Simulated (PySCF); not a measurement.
Atoms are numbered as in `[O:1]=[N+:2]([O-:3])[c:4]1[cH:5][cH:6][cH:7][c:8]([F:9])[cH:10]1` (H(Xn): hydrogen on atom n).

- geometry from PBE0-D3(BJ)/def2-TZVP
- shielding tensors at B97-2/pcSseg-2 (GIAO)
- program: PySCF 2.14
- no solvent model, averaged over atoms made equivalent by symmetry, fast rotation or ring inversion, non-relativistic Hamiltonian, one computed conformer

Q: List the cross peaks expected in HSQC, COSY and HMBC spectra.

A: 

HSQC (one-bond C–H):
```tsv
δH	δC
8.51 (H(C5))	126.1 (C5)
8.42 (H(C10))	118.5 (C10)
7.72 (H(C6))	136.7 (C6)
7.59 (H(C7))	128.2 (C7)
```

COSY cross peaks (H two or three bonds apart, from the bond graph; peaks can be absent where the dihedral angle is near 90°):
```tsv
δH	δH
8.51 (H(C5))	7.72 (H(C6))
7.72 (H(C6))	7.59 (H(C7))
```

HMBC (two and three bonds, from the bond graph):
```tsv
δH	δC
8.51 (H(C5))	156.7 (C4), 136.7 (C6), 128.2 (C7), 118.5 (C10)
8.42 (H(C10))	172.9 (C8), 156.7 (C4), 128.2 (C7), 126.1 (C5)
7.72 (H(C6))	172.9 (C8), 156.7 (C4), 128.2 (C7), 126.1 (C5)
7.59 (H(C7))	172.9 (C8), 136.7 (C6), 126.1 (C5), 118.5 (C10)
```

Shifts are taken against calculated references (same method and geometry level): 1H and 13C against TMS.

Shifts are as computed. Against solution values, carbons near 30 ppm lie about +3 ppm off and those near 130 ppm about +7 ppm. Of 1211 compounds with measured shifts, 218 miss one by over three times the rms of a fit or turn the order of signals round; such compounds aren't used in these exercises.

Run time: the B97-2/pcSseg-2 NMR shielding run behind this (14 atoms in its input) took 99 s of wall time on 2 threads of Intel Xeon at 2.7 GHz, with a peak memory of 2.8 GiB. The host was shared, so the time is rough.
